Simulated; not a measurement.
trans-Si(OMe2)2Cl4 (C₄H₁₂Cl₄O₂Si), relaxed as a singlet with RKS r2SCAN-D4/def2-SVP, starting from the GFN1-xTB geometry. Force threshold 0.03 eV/Å.

Start:

```csv
atom,x (Å),y (Å),z (Å)
Si1,0.0107,0.0313,0.0642
O2,1.0929,-1.6764,0.6226
C3,1.9709,-2.3532,-0.2734
C4,0.7878,-2.4245,1.7969
H5,2.2322,-1.6498,-1.0624
H6,1.4760,-3.2296,-0.7043
H7,2.8753,-2.6627,0.2598
H8,0.1994,-3.3120,1.5423
H9,1.7154,-2.7245,2.2946
H10,0.2122,-1.7745,2.4537
O11,-1.0615,1.7417,-0.4677
C12,-2.2228,1.6946,-1.2936
C13,-0.5458,3.0581,-0.2843
H14,-2.5952,0.6719,-1.2693
H15,-1.9717,1.9755,-2.3214
H16,-2.9839,2.3748,-0.8985
H17,-0.1579,3.4512,-1.2296
H18,-1.3358,3.7143,0.0940
H19,0.2581,2.9913,0.4468
Cl20,-1.8232,-0.8920,0.7340
Cl21,1.8441,0.9415,-0.6235
Cl22,-0.3049,-0.8009,-1.9101
Cl23,0.3278,0.8537,2.0291
```

| step | energy (eV) | largest force component (eV/Å) | SCF passes |
| --- | --- | --- | --- |
| 1 | -66377.5665 | 0.525 | 18 |
| 2 | -66377.6300 | 0.580 | 19 |
| 3 | -66377.6645 | 0.188 | 20 |
| 4 (rejected) | -66377.6575 | 0.230 | 19 |
| 5 | -66377.6714 | 0.049 | 20 |
| 6 | -66377.6719 | 0.008 | 21 |

Force components are those of the run's own axes.

End:

```csv
atom,x (Å),y (Å),z (Å)
Si1,0.013,0.031,0.073
O2,1.054,-1.564,0.602
C3,1.921,-2.265,-0.310
C4,0.737,-2.344,1.771
H5,2.190,-1.568,-1.107
H6,1.392,-3.137,-0.723
H7,2.817,-2.574,0.248
H8,0.142,-3.222,1.477
H9,1.684,-2.647,2.241
H10,0.164,-1.703,2.448
O11,-1.021,1.646,-0.409
C12,-2.175,1.603,-1.270
C13,-0.494,2.977,-0.258
H14,-2.564,0.581,-1.247
H15,-1.881,1.881,-2.293
H16,-2.921,2.306,-0.869
H17,-0.106,3.331,-1.226
H18,-1.308,3.624,0.101
H19,0.310,2.931,0.482
Cl20,-1.829,-0.908,0.752
Cl21,1.851,0.963,-0.623
Cl22,-0.307,-0.801,-1.915
Cl23,0.330,0.861,2.055
```

By distances, no bond broke or formed. The bond that changes most is Si1–O2, from 2.10 to 1.98 Å (atoms count from 1).

No frequencies were taken in this run, so the end may be a saddle point.

Hardware: 2 threads of AMD EPYC 7R13 on a shared host and a share (18 GiB) of an NVIDIA H100 80GB HBM3. Wall time 14 s, peak host memory 0.87 GiB.
